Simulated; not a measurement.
Results at the PBE0-D4/def2-TZVP geometry: zero-point energy (PBE0-D4/def2-TZVP) 301.1 kJ/mol; HOMO–LUMO gap (PBE/def2-TZVPP) 5.71 eV; LUMO energy (PBE0/def2-TZVPP) 0.97 eV.

Each molecule was computed in one conformer, which needn't be the lowest.

(1) Which molecule gave them?
A. `C[Se]C(O)O`
B. `N=C(O)F`
C. `C=N[SiH](N)Cl`
D. `NCCCF`

Answers

(1) D. The others give `C[Se]C(O)O`: 222.5, 4.42, 0.20; `N=C(O)F`: 102.7, 6.83, 0.84; `C=N[SiH](N)Cl`: 177.6, 3.72, -1.07.

Wall-clock times of runs on species here: PBE0-D4/def2-TZVP vibrational analysis (4 runs), 36 s to 2.2 min each. They ran on 2 to 4 threads of Arm Neoverse V2 or Intel Xeon Platinum 8581C (where recorded). Some shared hosts; development build.
